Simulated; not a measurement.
Values are calculated unless marked as measured or tabulated.
Fr II, 86 electrons, occupied as [Rn] (the NIST ground configuration). Code: a radial shooting solver on a logarithmic mesh with Libxc functionals. Model: Dirac Kohn-Sham, PBE, spin-unpolarised, spherical densities, finite nucleus; Fermi nuclear charge, rms radius 5.6951 fm.

Radial electron density D(r) = 4 pi r^2 rho(r):

```
   r/bohr * D(r) (the largest magnitude, 166, reaches the edge; | marks zero)
0.0005778 |  *
0.0006781 |  *
0.0007957 |   *
0.0009338 |    *
 0.001105 |     *
 0.001296 |       *
 0.001521 |         *
 0.001785 |           *
 0.002095 |              *
 0.002458 |                 *
 0.002885 |                    *
 0.003413 |                        *
 0.004005 |                            *
   0.0047 |                                *
 0.005515 |                                   *
 0.006472 |                                       *
 0.007595 |                                         *
 0.008913 |                                          *
  0.01054 |                                          *
  0.01237 |                                         *
  0.01452 |                                        *
  0.01704 |                                      *
  0.01999 |                                     *
  0.02346 |                                       *
  0.02754 |                                          *
  0.03257 |                                               *
  0.03822 |                                                    *
  0.04486 |                                                      *
  0.05264 |                                                     *
  0.06177 |                                                *
  0.07249 |                                            *
  0.08507 |                                           *
   0.1006 |                                               *
   0.1181 |                                                   *
   0.1386 |                                                   *
   0.1626 |                                            *
   0.1908 |                                   *
    0.224 |                              *
   0.2628 |                                *
   0.3109 |                                    *
   0.3648 |                                 *
   0.4282 |                         *
   0.5024 |                 *
   0.5896 |            *
   0.6919 |          *
    0.812 |         *
   0.9605 |       *
    1.127 |    *
    1.323 |   *
    1.552 |  *
    1.822 | *
    2.138 | *
    2.509 |*
    2.968 |*
    3.482 *
    4.087 *
    4.796 *
    5.628 *
    6.604 *
     7.75 *
```

D(r) has 4 maxima, at r = 0.00973, 0.0456, 0.127, 0.318 bohr, and minima at 0.0195, 0.0804, 0.228 bohr, inside which lie 2.04, 10.93, 30.10 electrons.

Run time: the calculation behind this needed 0.18 s on one thread (processor not recorded).
